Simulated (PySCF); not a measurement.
Precursor series W OH-CH3. All species are isolated molecules in the gas phase. One relaxed conformer stands for each flexible species; it need not be the lowest.

The LUMO from two functionals at the same geometries (BP86-D3(BJ)/def2-SVP), both in PySCF: PBE-D3(BJ)/def2-TZVP and B3LYP-D3(BJ)/def2-TZVP. B3LYP has the VWN-RPA correlation part, as in Gaussian. 

| species | B3LYP-D3(BJ)/def2-TZVP (eV) |
|---|---|
| 0 of 6 OH replaced by CH3 ([W(OH)6]) | -3.07 |
| 1 of 6 OH replaced by CH3 ([W(OH)5(CH3)]) | -2.70 |
| 2 of 6 OH replaced by CH3 | -2.40 |
| 3 of 6 OH replaced by CH3 ([W(OH)3(CH3)3]) | -2.08 |
| 5 of 6 OH replaced by CH3 ([W(OH)(CH3)5]) | -2.21 |
| 6 of 6 OH replaced by CH3 | -2.24 |

Q: What does PBE-D3(BJ)/def2-TZVP give for each?

A: 
- 0 of 6 OH replaced by CH3 ([W(OH)6]): -3.47
- 1 of 6 OH replaced by CH3 ([W(OH)5(CH3)]): -3.17
- 2 of 6 OH replaced by CH3: -2.93
- 3 of 6 OH replaced by CH3 ([W(OH)3(CH3)3]): -2.65
- 5 of 6 OH replaced by CH3 ([W(OH)(CH3)5]): -2.85
- 6 of 6 OH replaced by CH3: -2.91
Over these rows, drawn at random from the members with no instability flagged (it was tested for open shells, ions and some series alone), PBE minus B3LYP-D3(BJ): mean -0.55 eV, from -0.67 eV to -0.41 eV.
